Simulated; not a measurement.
**From F to I: the HOMO–LUMO gap**

One atom is swapped for its congeners: C2H2F2 (vinylidene fluoride) `C=C(F)F`; C2H2ClF (fluorochloroethylene) `C=C(F)Cl`; C2H2BrF `C=C(F)Br`; C2H2FI `C=C(F)I`. All are singlets with charge 0.

Shapes, held fixed at every level: PBE0-D4/def2-TZVP. Programs: an electronic-structure code. Values in eV.

How should the HOMO–LUMO gap change along the series?

At wB97M-V/def2-TZVPP the HOMO–LUMO gap falls at every step, from 12.80 to 10.43 eV. Every level shows the same order. For atoms past krypton def2 sets carry core potentials with scalar relativity. Relativity is left out for Br unless named. Orbital gaps aren't excitation energies, and the LUMO depends on the basis.

```tsv
level	C2H2F2	C2H2ClF	C2H2BrF	C2H2FI
SPW92/def2-TZVPP	5.85	5.25	5.16	4.24
PBE-D4/def2-TZVPP	5.91	5.32	5.22	4.26
PBE0-D4/def2-TZVPP	8.29	7.56	7.42	6.30
r2SCAN0-D4/def2-TZVPP	8.63	7.85	7.71	6.58
wB97X-V/def2-TZVPP	13.02	12.17	11.99	10.70
wB97M-V/def2-TZVPP	12.80	11.96	11.78	10.43
```

Cost: 24 timed runs behind this (inputs of 6 atoms) took 1 to 17 s of wall time each (median 3.6 s), on 2 threads (processor not recorded). The program was a development build.
